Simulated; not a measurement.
Reactions of C$_{2}$H$_{7}$BO$_{2}$, SMILES `BCOCO`.

Computed with an electronic-structure code on PBE0-D4/def2-TZVP structures; ΔE is electronic, products minus reactants. CCSD(T)/CBS adds triple-zeta CCSD(T) − MP2 to the extrapolated MP2 energy (def2 sets, frozen cores). This one scheme is used for every species. For Ga outer-core shells are correlated without core-valence functions, which leaves a few kJ/mol of doubt a bond. Scalar relativity is left out up to krypton. Each species was taken in one conformer, which may not be the lowest. Close contacts that the SMILES don't draw, and that count in the energies: O···B 1.68 Å in `BCO`.

Problem. Order these by ΔE at CCSD(T)/CBS, lowest first. (Estimate.)
A. `BCOCO` + `C#CS` → `BSC#C` + `COCO`
B. `BCOCO` + `NCCN` → `BNCCN` + `COCO`
C. `BCOCO` + H–F → `OCF` + `BCO`
D. `BCOCO` + `[NH2][GaH2]` → `B[NH][GaH2]` + `COCO`
E. `BCOCO` + `CB(O)S` → `CB(O)SCO` + `BCO`
F. `BCOCO` + BH₃ → `BCB` + `OCO`
G. `BCOCO` + H₂O → `OCOCO` + BH₃
H. `BCOCO` + `BNC` → `BN(B)C` + `COCO`

Solution. B (-1.67 eV), D (-1.35 eV), F (-1.16 eV), H (-1.00 eV), A (-0.63 eV), E (+0.08 eV), C (+0.17 eV), G (+0.69 eV).

Largest T1 diagnostic: 0.014, for `[NH2][GaH2]`.

Wall-clock times of runs on species here: PBE0-D4/def2-TZVP vibrational analysis (14 runs), 0.8 s to 1.9 min each. They ran on 2 to 4 threads of various AMD EPYC, Arm Neoverse and Intel Xeon processors (where recorded). Some shared hosts; development build.
